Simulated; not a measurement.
C2H6MoO4 (`C[O][Mo](=[O])(=[O])[O]C`). The species carries charge 0 and has multiplicity 1. Correlated methods include outer-core shells of Mo, which these sets cover unevenly. Mo: def2 effective core potential.

Z-matrix (Å, degrees):
```
C
O 1 1.408
H 1 1.094 2 111.3
H 1 1.093 2 109.2 3 120.6
H 1 1.093 2 108.9 3 -120.5
Mo 2 1.853 1 134.9 3 -8.1
O 6 1.682 2 109.0 1 12.1
O 6 1.682 2 109.5 1 132.1
O 6 1.853 2 110.1 1 -108.0
C 9 1.408 6 134.9 2 -108.0
H 10 1.093 9 109.2 6 112.5
H 10 1.094 9 111.3 6 -8.2
H 10 1.093 9 108.9 6 -128.6
```

Give the diagnostics of a CCSD(T)/def2-TZVPP run (frozen core). (An estimate is asked.)

The program gave: T1 = 0.0228, largest single amplitude 0.057, largest double 0.024, (T) share of the correlation energy 5.4 %, 14 CCSD cycles. The RHF solution is stable towards an unrestricted one. T1 lies over the customary mark of 0.02 for closed shells; compounds of d metals often pass it without a breakdown.
